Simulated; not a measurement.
RuCp2 (C₁₀H₁₀Ru), relaxed as a triplet with UKS PBE-D4/def2-SVP, starting from the PBE-D4/def2-SVP geometry of the neutral singlet. Force threshold 0.03 eV/Å.

In the def2 sets Ru takes a core potential; there is no spin–orbit coupling. At PBE-D4/def2-SVP a singlet of charge 0 lies 2.69 eV below the triplet, each at its own geometry.

Start:

Cartesian coordinates in Å:
```
Ru 0.000 0.000 0.000
C -0.749 -1.962 -0.586
C -1.855 -1.130 -0.185
C -1.658 -0.761 1.195
C -0.429 -1.365 1.646
C 0.133 -2.107 0.545
H -0.609 -2.417 -1.575
H -2.705 -0.840 -0.814
H -2.331 -0.140 1.799
H -0.003 -1.284 2.653
H 1.061 -2.691 0.569
C 1.876 1.103 0.143
C 0.795 1.939 0.602
C -0.125 2.120 -0.493
C 0.388 1.396 -1.630
C 1.624 0.767 -1.237
H 2.744 0.788 0.734
H 0.696 2.372 1.605
H -1.046 2.715 -0.470
H -0.075 1.344 -2.623
H 2.267 0.153 -1.878
```

Question: Estimate the energy that the relaxation releases and the steps that it takes.

Answer: 83.4 kJ/mol, in 7 steps; 86 s on 4 threads of Intel Xeon Platinum 8488C on a shared host. No frequencies were taken in this run, so the end may be a saddle point.

Question: Does the start keep its bonding and symmetry?

Answer: By distances, no bond broke or formed. The bond that changes most is Ru1–C15, from 2.18 to 2.53 Å (atoms count from 1). Point group D5 at the start, C2 at the end, both within 0.05 Å.

Question: Predict the relaxed structure.

Answer: 
```xyz
21

Ru   -0.002    0.001   -0.003
C    -0.768   -2.016   -0.499
C    -1.871   -1.196   -0.090
C    -1.689   -0.905    1.318
C    -0.582   -1.664    1.811
C     0.073   -2.217    0.666
H    -0.610   -2.466   -1.488
H    -2.725   -0.885   -0.704
H    -2.376   -0.303    1.927
H    -0.189   -1.643    2.835
H     0.992   -2.817    0.681
C     1.879    1.164    0.063
C     0.805    2.003    0.510
C    -0.059    2.238   -0.630
C     0.556    1.692   -1.800
C     1.657    0.899   -1.347
H     2.744    0.830    0.649
H     0.679    2.437    1.510
H    -0.967    2.855   -0.612
H     0.137    1.697   -2.814
H     2.318    0.297   -1.983
```
Bond lengths: 10 × C–C 1.43 to 1.45 Å; 10 × C–Ru 2.21 to 2.53 Å; 10 × C–H 1.10 Å.
